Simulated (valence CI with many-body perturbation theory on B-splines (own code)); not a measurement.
Values are calculated unless marked as measured or tabulated.
# Lv76+: what the settings do

Level of theory: configuration interaction combined with many-body perturbation theory (CI+MBPT): four valence electrons over a frozen Dirac-Fock core [Kr], a basis of 6 s, 6 p, 5 d, 5 f, 1 g functions for each j, with the one-electron correlation potential Σ1 (screened to all orders), the two-electron term Σ2, the three-electron term Σ3, Breit, model QED; selected single and double excitations, second order for the rest, scaled by the run's own slope (own B-spline code, finite nucleus).

The last digits are not significant, and no measured levels were compared; by estimate large intervals hold to a few tenths of a per cent, small ones and those within an open d or f shell to about a per cent. The list stops below the first excitations out of the core. Only levels of the ground parity were solved; by the run's estimate the other parity begins above the list, which can be wrong where configurations are misplaced. The start configuration was taken from a lighter ion of the sequence.

The reference run has the lowest level (4d3/2^4) J=0 and an ionisation energy of 6186.95 eV. Its largest variational space holds 7048 state functions.

Levels are named by their leading jj configuration (3d3/2^4 stands for four electrons in 3d with j = 3/2), which in mixed levels can hold well under half, so a name can repeat and another be missing.

Changed runs:
A. highest l in the core sums 6 → 5; shift of the energy in Σ1 (hartree) 0 → -106.667
B. Breit term on → off
C. cutoff of virtual states (hartree) 26912 → 10680; highest l in the core sums 6 → 5
D. Davidson tolerance 2e-05 → 0.03 (bad on purpose)

Excitation energies of the reference run in cm⁻¹, and shifts in cm⁻¹:

| Level | Reference | A | B | C | D |
| --- | --- | --- | --- | --- | --- |
| (4d3/2^3 4d5/2) J=1 | 1467970 | +75353 | +21428 | -3.6 | 0 |
| (4d3/2^3 4d5/2) J=4 | 1541210 | +75388 | +28094 | +11 | 0 |
| (4d3/2^3 4d5/2) J=2 | 1567120 | +75542 | +24190 | -3.6 | 0 |
| (4d3/2^3 4d5/2) J=3 | 1583040 | +75478 | +24769 | -3.3 | 0 |
| Ionisation energy (eV) | 6186.95 | +7.29 | +7.67 | +0.05 | 0 |

No effect on these energies: D.

Time and hardware: 5 timed runs behind this needed 45 to 58 s of wall time each (median 50 s), on one thread of Intel Xeon Platinum 8259CL (Skylake/Cascade Lake). The hosts were shared, so the times are rough.
